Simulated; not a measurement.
All-electron atom: neutral polonium in [Xe] 4f14 5d9 6s2 6p4 7s1 (not the ground configuration). All-electron calculation, scalar-relativistic Kohn-Sham, exchange-only B88, spin-unpolarised, spherical densities, finite nucleus; Fermi nuclear charge, rms radius 5.5628 fm. Program: a radial shooting solver on a logarithmic mesh with Libxc functionals.

Unscreened Slater integrals over Kohn-Sham orbitals (eV).

| integral | value |
|---|---|
| F0(7s,7s) | 3.9298 |
| F0(7s,6p) | 4.9317 |
| G1(7s,6p) | 0.48661 |
| F0(7s,6s) | 5.0441 |
| G0(7s,6s) | 0.16796 |
| F0(7s,5d) | 5.1917 |
| G2(7s,5d) | 0.14913 |
| F0(6p,6p) | 9.5507 |
| F2(6p,6p) | 5.1365 |
| F0(6p,6s) | 10.667 |
| G1(6p,6s) | 6.4733 |
| F0(6p,5d) | 11.855 |
| F2(6p,5d) | 3.6842 |
| G1(6p,5d) | 1.2887 |
| G3(6p,5d) | 1.1319 |
| F0(6s,6s) | 12.451 |
| F0(6s,5d) | 14.755 |
| G2(6s,5d) | 2.8858 |
| F0(5d,5d) | 21.286 |
| F2(5d,5d) | 11.213 |
| F4(5d,5d) | 7.5417 |

Derived for the open shells (J is the average intra-shell exchange parameter used in DFT+U). 5d: Racah B = F2/49 - 5 F4/441 = 0.1433 eV, C = 35 F4/441 = 0.5985 eV, C/B = 4.18, F4/F2 = 0.673, J = (F2 + F4)/14 = 1.340 eV. 6p: J = F2/5 = 1.027 eV.

Run time: the run behind this took 0.16 s of wall time on one thread (processor not recorded).
